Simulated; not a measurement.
The numbers below are computed, except where a source is named.
Species: the bromine ion Br3+. Configuration: [Ar] 3d9.75 4s2 4p2 5s0.25 (fractional occupations, a model configuration). Code: a radial shooting solver on a logarithmic mesh with Libxc functionals. Model: Dirac Kohn-Sham, LDA (Slater exchange, Perdew-Wang correlation), spin-unpolarised, spherical densities, point nucleus; open shells fill j = l - 1/2 first.

Normalised radial functions P(r) = r R(r) (large component), r in bohr:

r          3d5/2    4p3/2    4d3/2
0.003361  0.0000   0.0018   0.0000
0.005136  0.0001   0.0041   0.0000
0.007911  0.0003   0.0093   0.0001
0.01209   0.0011   0.0200   0.0003
0.01847   0.0036   0.0414   0.0011
0.02823   0.0116   0.0809   0.0034
0.04313   0.0351   0.1440   0.0100
0.06591   0.0984   0.2206   0.0277
0.1007    0.2470   0.2600   0.0686
0.1551    0.5400   0.1605   0.1477
0.237     0.9458  -0.1246   0.2506
0.3622    1.2668  -0.4006   0.3074
0.5535    1.2199  -0.2815   0.2078
0.8458    0.8002   0.2911  -0.0880
1.292     0.3256   0.8029  -0.4732
1.975     0.0678   0.7345  -0.6929
3.042     0.0048   0.2855  -0.5280
4.648     0.0001   0.0392  -0.1880
7.103     0.0000   0.0012  -0.0218
10.85     0.0000   0.0000  -0.0005

3d5/2: eigenvalue -109.65 eV, 0 radial nodes, <r> = 0.584 bohr, 90 % of the charge inside 0.960 bohr. 4p3/2 (empty): eigenvalue -41.583 eV, 2 radial nodes at r = 0.202, 0.699 bohr, <r> = 1.74 bohr, 90 % of the charge inside 2.57 bohr. 4d3/2 (empty): eigenvalue -22.278 eV, 1 radial node at r = 0.762 bohr, <r> = 2.42 bohr, 90 % of the charge inside 3.65 bohr.

Run time: the run behind this took 0.15 s of wall time on one thread (processor not recorded).
